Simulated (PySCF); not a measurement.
# How methods differ on the ionisation energy of Lr(75+)

Lr(75+) [Ar] 3d10 → Lr(76+) [Ar] 3d9 [3d3/2^4 3d5/2^5, M_J = 5/2], as a difference of total energies. Computed with PySCF 2.14 in an even-tempered Gaussian basis (15 s from 29 bohr⁻², ratio 2.8; 13 p from 38 bohr⁻², ratio 2.8; 8 d from 38 bohr⁻², ratio 2.8; 3 f from 130 bohr⁻², ratio 3), with the two-component X2C-1e Hamiltonian. Correlated levels: [Ne] frozen; the 70 highest virtual spinors dropped. "Screened" scales the spin-orbit matrix elements by Boettger's factors to mimic the two-electron term; Breit and QED terms are absent.

```tsv
method	ionisation energy (eV)
GHF (spin-free)	10059.1
GMP2 (spin-free)	10060.5
GHF (screened spin-orbit)	9927.1
GMP2 (screened spin-orbit)	9928.6
```

Breit and QED terms and the two-electron picture change are absent.

The spin-free rows lack the spin-orbit shift.

For comparison: 9920 ± 100 eV (theoretical estimate listed by NIST; NIST Atomic Spectra Database, ionization energies).
